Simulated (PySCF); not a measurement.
Job file and geometry (Å, from GFN2-xTB) of an NMR shielding run on SMILES C=NC1=C(C)CS(=O)(=O)C1, C6H9NO2S, GIAO PBE0/pcSseg-1 NMR shielding, non-relativistic, gas phase in PySCF 2.14.0, density-fitted response routines; density fitting, a coarse starting grid and PySCF grid level 2 are the driver's defaults:

```
$ OMP_NUM_THREADS=1 python probes_run.py task.json out

{"job": {"kind": "nmr", "xc": "PBE0", "basis": "pcSseg-1"}, "charge": 0, "multiplicity": 1}
C      2.854279    -0.147682     0.561779
N      1.783292     0.514594     0.485644
C      0.591981    -0.016444     0.045245
C     -0.476997     0.793356    -0.101758
C     -0.460503     2.252391     0.198808
C     -1.736255     0.149724    -0.549914
S     -1.441488    -1.594053    -0.076450
O     -1.800409    -1.791725     1.297481
O     -1.993431    -2.498311    -1.046979
C      0.371375    -1.474284    -0.235309
H      3.729749     0.366444     0.929018
H      2.977632    -1.196721     0.284806
H     -1.187880     2.478567     0.977291
H      0.529072     2.548077     0.531534
H     -0.733438     2.824538    -0.687081
H     -1.867833     0.148814    -1.629888
H     -2.620632     0.549358    -0.062336
H      0.617166    -1.771432    -1.252097
H      0.854515    -2.125961     0.487551
```

Task: What does the program print?

Result: 
```
coarse grid: 16960 points
cycle   1  E = -836.3086409247  dE =  2.366e+00  |g| = 1.157e+00  |ddm| = 4.381e+00
cycle   2  E = -835.6735958633  dE =  6.350e-01  |g| = 2.187e+00  |ddm| = 3.183e+00
cycle   3  E = -836.5506851944  dE = -8.771e-01  |g| = 1.862e-01  |ddm| = 2.311e+00
cycle   4  E = -836.5576879755  dE = -7.003e-03  |g| = 8.464e-02  |ddm| = 2.821e-01
cycle   5  E = -836.5591692176  dE = -1.481e-03  |g| = 3.834e-02  |ddm| = 1.107e-01
cycle   6  E = -836.5595189077  dE = -3.497e-04  |g| = 7.172e-03  |ddm| = 3.711e-02
cycle   7  E = -836.5595298414  dE = -1.093e-05  |g| = 2.214e-03  |ddm| = 9.533e-03
cycle   8  E = -836.5595308808  dE = -1.039e-06  |g| = 5.271e-04  |ddm| = 2.507e-03
final grid: 160752 points
cycle   9  E = -836.6411065048  dE = -3.823e-05  |g| = 1.223e-02  |ddm| = 4.156e-02
cycle  10  E = -836.6410642617  dE =  4.224e-05  |g| = 1.876e-02  |ddm| = 3.090e-02
cycle  11  E = -836.6411378753  dE = -7.361e-05  |g| = 3.013e-03  |ddm| = 2.009e-02
cycle  12  E = -836.6411397201  dE = -1.845e-06  |g| = 2.986e-04  |ddm| = 2.669e-03
cycle  13  E = -836.6411397293  dE = -9.187e-09  |g| = 2.302e-04  |ddm| = 5.186e-04
cycle  14  E = -836.6411397415  dE = -1.220e-08  |g| = 5.148e-05  |ddm| = 2.673e-04
cycle  15  E = -836.6411397420  dE = -5.527e-10  |g| = 1.361e-05  |ddm| = 5.839e-05
converged SCF energy = -836.6411397420

GIAO shielding tensors (ppm)
atom      isotropic    diamagn.    paramagn.     s11        s22        s33       span
  0 C       35.726     254.612    -218.886    -49.504     25.192    131.491    180.995
  1 N     -119.171     328.648    -447.819   -470.318   -161.893    274.700    745.018
  2 C       43.661     258.545    -214.883    -48.863     69.190    110.657    159.521
  3 C       38.099     265.799    -227.700    -58.370     32.476    140.191    198.561
  4 C      168.758     244.493     -75.735    148.710    172.735    184.829     36.119
  5 C      119.740     256.173    -136.433     97.591    101.147    160.481     62.891
  6 S      166.265    1050.077    -883.812     57.921    160.076    280.797    222.876
  7 O      119.113     399.663    -280.550     83.148    121.673    152.517     69.369
  8 O       91.285     395.282    -303.997     38.665     76.895    158.296    119.631
  9 C      131.443     258.120    -126.676    106.166    121.026    167.138     60.972
 10 H       24.338      29.056      -4.718     22.286     24.596     26.133      3.847
 11 H       24.306      31.743      -7.437     21.951     23.032     27.935      5.983
 12 H       30.078      28.819       1.260     25.735     28.243     36.257     10.521
 13 H       27.652      30.128      -2.476     21.851     27.556     33.551     11.700
 14 H       30.063      28.367       1.696     25.714     27.903     36.571     10.857
 15 H       27.956      31.648      -3.692     24.896     27.304     31.667      6.772
 16 H       28.095      31.088      -2.993     25.244     28.167     30.874      5.630
 17 H       28.384      32.472      -4.088     25.009     27.105     33.039      8.030
 18 H       28.148      32.180      -4.032     25.039     27.746     31.658      6.619
```

Task: Turn these shieldings into chemical shifts. Referencing at the same level of theory: $^{13}$C (σ = 186.93 ppm), $^{1}$H (σ = 31.72 ppm) against TMS; NH3 for $^{15}$N (σ = 267.73 ppm); $^{33}$S (σ = 503.73 ppm) against CS2; H2O for $^{17}$O (σ = 336.08 ppm).

Result: Averaging equivalent atoms: C 0: 151.2; C 3: 148.8; C 2: 143.3; C 5: 67.2; C 9: 55.5; C 4: 18.2; N 1: 386.9; S 6: 337; O 7/8: 230.9; H 11: 7.41; H 10: 7.38; H 15/16: 3.69; H 17/18: 3.45; H 12/13/14: 2.45 ppm. Experimental scales use liquid or dissolved standards, which lie at an offset from isolated NH3 (liquid NH3: subtract about 20 ppm) and H2O (liquid H2O: subtract about 36 ppm). Unscaled 15N shifts of sp2 nitrogen come out 20 to 40 ppm too high even then.

Size and cost of the density-fitted run: 222 basis functions, 51 s wall time on 1 thread of an Intel Xeon Platinum 8375C, shared host; peak memory 1 GiB.
